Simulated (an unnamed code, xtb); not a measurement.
# Relative energy of two structures of BrH3Si3

Structure I is a singlet given by its coordinates and structure II is a singlet given by its coordinates. Both are isolated molecules in the gas phase, relaxed with BLYP-D3(BJ)/def2-SVP.

I (Å):

```xyz
7

Br   -2.9509    3.7832   -2.6674
Si   -0.7926   -0.6945   -1.8070
Si   -0.4975    1.3213   -0.7983
Si   -2.3741    1.6910   -2.0328
H    -1.9478   -1.2923   -2.5749
H     0.3585   -1.6620   -1.9277
H    -3.4025    0.8138   -2.7055
```

Close contacts (Å): Br1–Si4 2.26, Si2–Si3 2.27, Si2–Si4 2.87, Si3–Si4 2.28, Si2–H5 1.51, Si2–H6 1.51, Si4–H7 1.51.

II (Å):

```
atom    x (Å)    y (Å)    z (Å)
  Br   1.2000   0.8612  -2.7666
  Si   1.8750   1.2243   0.9910
  Si   0.5670  -0.4868   0.4848
  Si  -0.5996   0.4171  -1.3734
   H   2.7166   1.9334  -0.0193
   H   2.1243   1.7466   2.3769
   H  -0.2904  -0.7029   1.7152
```

Close contacts (Å): Br1–Si4 2.32, Si2–Si3 2.21, Si3–Si4 2.37, Si2–H5 1.49, Si2–H6 1.50, Si3–H7 1.52.

**Question.** Estimate which is lower in electronic energy at CCSD(T)/def2-SVP + ΔMP2/def2-TZVPP, and by roughly how much.

**Answer.** The CCSD(T)/def2-SVP + ΔMP2/def2-TZVPP calculation puts structure I lower, by 8.3 kcal/mol.

The same difference at several levels:

```csv
level,geometry,E(II) − E(I) (kcal/mol),departure from the last row (kcal/mol),"job, with rough time for the two"
BLYP-D3(BJ)/def2-SVP,BLYP-D3(BJ)/def2-SVP,+3.4,−5.0,"optimisation, 4.5 min"
HF/def2-SVP,BLYP-D3(BJ)/def2-SVP,+3.3,−5.0,part of the CCSD(T) run
MP2/def2-SVP,BLYP-D3(BJ)/def2-SVP,+9.7,+1.3,part of the CCSD(T) run
CCSD(T)/def2-SVP,BLYP-D3(BJ)/def2-SVP,+5.5,−2.8,single point
CCSD(T)/def2-SVP + ΔMP2/def2-TZVPP,BLYP-D3(BJ)/def2-SVP,+8.3,,"single point, 2.1 min"
```

None of the levels shown reverses the order. The largest departure from CCSD(T)/def2-SVP + ΔMP2/def2-TZVPP is that of HF/def2-SVP, 5.0 kcal/mol. Levels run at GFN2-xTB geometries aren't shown. The last row adds to CCSD(T) the change of the MP2 difference between the two basis sets, here +2.8 kcal/mol.

With harmonic frequencies from BLYP-D3(BJ)/def2-SVP (ideal gas, rigid rotor, one conformer each, 298.15 K, 1 atm): on the last row, ΔE + ΔZPE = +8.2 kcal/mol. A mode under 50 cm⁻¹ makes harmonic enthalpies and free energies unreliable, so none is given.

The correlated steps freeze 24 core orbitals; the filled d shell of Br is correlated, in a basis made for valence electrons. Run with the unnamed code; the last row on 1 thread of AMD EPYC (Zen 3) on a shared host.
